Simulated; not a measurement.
Total energies of the cluster MgC4⁺ from the program at PBE-D4/def2-TZVP, gas phase (1 Eh = 27.2114 eV = 2625.5 kJ/mol). The reference geometry is relaxed at PBE0-D4/def2-SVP.

```xyz
5

Mg   -2.833    1.154    0.367
C     2.461   -1.002   -0.320
C    -1.050    0.427    0.137
C     0.084   -0.034   -0.010
C     1.338   -0.545   -0.174
```

```json
{"state": "charge 1 doublet", "geometry": "reference", "energy (Eh)": "-351.70453"}
{"state": "charge 0 triplet", "geometry": "reference", "energy (Eh)": "-351.98135"}
{"state": "charge 1 quartet", "geometry": "relaxed at PBE0-D4/def2-SVP", "energy (Eh)": "-351.66118"}
```

Task: Work out the vertical electron affinity, to the triplet.

Result: E(charge 1 doublet) − E(charge 0 triplet) = -351.70453 − (-351.98135) = 0.27682 Eh = 7.53 eV.

Task: Which of the charge 1 states is lowest, and how far above it are the others?

Result: The doublet. quartet: -351.66118 − (-351.70453) = 0.04335 Eh = 113.8 kJ/mol.

The structure comes from a short search, and lower isomers may exist.

Run times: 3 timed runs behind this (PBE-D4/def2-TZVP single point; inputs of 5 atoms) needed 8.5 to 12 s of wall time each, on 4 threads of Arm Neoverse V1. The hosts were shared, so the times are rough. The program was a development build.
